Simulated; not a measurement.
Vertical ionisation energy (eV) of eight compounds of closed-shell metals: PBE beside CAM-B3LYP, computed with an electronic-structure code for isolated molecules in the bases named; differences from unrounded values. The eight are the first of their class met in an unordered collection, after screening for sound electronic states; none was chosen by its value. Functionals give these values as differences of separate SCF runs (ΔSCF), EOM-CCSD as a root; each molecule has one DFT geometry for both levels.

```tsv
molecule	basis	CAM-B3LYP
Ga(F)(Me)(OH) (CH4FGaO), SMILES [CH3][Ga]([OH])[F]	def2-SVPD	11.78
Be(SMe)(OSiH3) (CH6BeOSSi), SMILES C[S][Be][O][SiH3]	def2-SVPD	9.22
BrClGaHO, SMILES [OH][Ga]([Br])[Cl]	def2-SVPD	11.42
Al(H)2(OH)(MeCN) (C2H6AlNO), SMILES CC#N.[AlH2][OH] (of its parts, which are bonded in the computed structure), neutral, multiplicity 1	def2-SVPD	9.46
Al(F)(GeH3)(OH) (AlFGeH₄O), SMILES [OH][Al]([F])[GeH3]	def2-SVPD	10.73
Al(Br)(vinyl)(NH2) (C2H5AlBrN), SMILES [Al]([Br])([NH2])[CH]=C	def2-SVPD	9.90
Al(NHMe)(OH)2 (CH₆AlNO₂), SMILES [OH][Al]([OH])[NH]C	def2-SVPD	9.06
AlH₆NO₂Si, SMILES N[SiH2][Al]([OH])[OH]	def2-SVPD	9.45
```

Q: Estimate the PBE values and say how PBE differs from CAM-B3LYP over the set. (Estimate from the structure and the level; the computed values follow.)

A: 
```csv
molecule,PBE,difference
"Ga(F)(Me)(OH) (CH4FGaO), SMILES [CH3][Ga]([OH])[F]",11.02,-0.77
"Be(SMe)(OSiH3) (CH6BeOSSi), SMILES C[S][Be][O][SiH3]",8.84,-0.38
"BrClGaHO, SMILES [OH][Ga]([Br])[Cl]",10.67,-0.75
"Al(H)2(OH)(MeCN) (C2H6AlNO), SMILES CC#N.[AlH2][OH] (of its parts, which are bonded in the computed structure), neutral, multiplicity 1",8.89,-0.57
"Al(F)(GeH3)(OH) (AlFGeH₄O), SMILES [OH][Al]([F])[GeH3]",10.33,-0.40
"Al(Br)(vinyl)(NH2) (C2H5AlBrN), SMILES [Al]([Br])([NH2])[CH]=C",9.23,-0.67
"Al(NHMe)(OH)2 (CH₆AlNO₂), SMILES [OH][Al]([OH])[NH]C",8.75,-0.31
"AlH₆NO₂Si, SMILES N[SiH2][Al]([OH])[OH]",8.98,-0.47
```
PBE lies below CAM-B3LYP in 8 and above it in 0 of the eight; the mean signed difference is -0.54 and the largest -0.77 eV.
